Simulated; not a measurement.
The numbers below are computed, except where a source is named.
Species: the xenon ion Xe9+. Configuration: [Ar] 3d9 4s2 4p6 4d10 (not the ground configuration).

Code: a radial shooting solver on a logarithmic mesh with Libxc functionals. Model: scalar-relativistic Kohn-Sham, BLYP, spin-polarised, spherical densities, finite nucleus; open shells are filled with parallel spins first (spin-orbit coupling, left out, can overturn this in heavy ions); Fermi nuclear charge, rms radius 4.7859 fm.

Energy parts (eV):
total: -201442.629
kinetic: 211898.164
electron-nucleus: -480425.011
Hartree: 72014.011
exchange-correlation: -4929.793

Orbitals (lengths in bohr, moments of r in powers of bohr; r(90%) holds 90 % of the orbital's charge):
orbital  occ.  eigenvalue (eV)  r(90%)
1s up       1        -34561.87  0.0480
1s down     1        -34561.83  0.0480
2s up       1        -5536.822   0.177
2s down     1        -5534.394   0.177
2p up       3        -4988.076   0.163
2p down     3        -4986.213   0.163
3s up       1        -1263.460   0.447
3s down     1        -1260.591   0.447
3p up       3        -1086.441   0.452
3p down     3        -1083.545   0.453
3d up       5        -826.6243   0.434
3d down     4        -823.2459   0.434
4s up       1        -339.5546    1.01
4s down     1        -339.1161    1.01
4p up       3        -281.9163    1.08
4p down     3        -281.5232    1.08
4d up       5        -197.1811    1.22
4d down     5        -196.8247    1.22

The highest occupied level is 4d down at -196.82 eV. The electron density at the nucleus is 2.808e+05 e/bohr^3 (large components only). Summed over all electrons, <r^2> = 14.32 bohr^2, which gives a Langevin (diamagnetic) susceptibility term of -11.3 x 10^-6 cm^3/mol. Spin moment in Bohr magnetons: 1.

Timing: the calculation behind this took 0.25 s of wall time on one thread (processor not recorded).
